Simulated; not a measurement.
The aim was a calculation of boric acid (H$_{3}$BO$_{3}$), singlet, geometry from GFN2-xTB with HF/def2-SV(P).

Input for the program:
Input:
```yaml
crystal:
  atoms:
    - {symbol: O, position_ang: [-1.14257544, -0.76938954, -0.03182750]}
    - {symbol: B, position_ang: [-0.00770897, -0.03931797, -0.00346985]}
    - {symbol: O, position_ang: [-0.11414081, 1.32224772, 0.13027114]}
    - {symbol: O, position_ang: [1.17041255, -0.70476858, -0.10979414]}
    - {symbol: H, position_ang: [-1.93446708, -0.23864193, 0.04760011]}
    - {symbol: H, position_ang: [0.69661442, 1.82756308, 0.14897985]}
    - {symbol: H, position_ang: [1.96682712, -0.17704808, -0.08842676]}
basis:
  gaussian:
    orbitals: def2-SV_P_.json
hamiltonian:
  xc: hf
```
The basis file holds def2-SV(P) in the JSON format of the Basis Set Exchange.

What the program printed (banner, timings and long lists left out):

```
Error: YAML parse error: error: line 2 column 3: crystal: missing field `lattice` (a structure is typed as `lattice` and `atoms`, a molecule's as `atoms` in Å alone, or read from a run's directory, `checkpoint`)
 --> <input>:2:3
  |
1 | crystal:
2 |   atoms:
  |   ^ crystal: missing field `lattice` (a structure is typed as `lattice` and `atoms`, a molecule's as `atoms` in Å alone, or read from a run's directory, `checkpoint`)
3 |     - {symbol: O, position_ang: [-1.14257544, -0.76938954, -0.03182…
4 |     - {symbol: B, position_ang: [-0.00770897, -0.03931797, -0.00346…
  |
```

Q: What went wrong, and how is it mended?

A: periodic was left out. The program stops before any SCF cycle: `Error: YAML parse error: error: line 2 column 3: crystal: missing field 'lattice' (a structure is typed as 'lattice' and 'atoms', a molecule's as 'atoms' in Å alone, or read from a run's directory, 'checkpoint')`. Mend: periodic: [false, false, false].
```diff
 crystal:
+  periodic: [false, false, false]
   atoms:
```
The mended run converges to -250.95995 Eh.
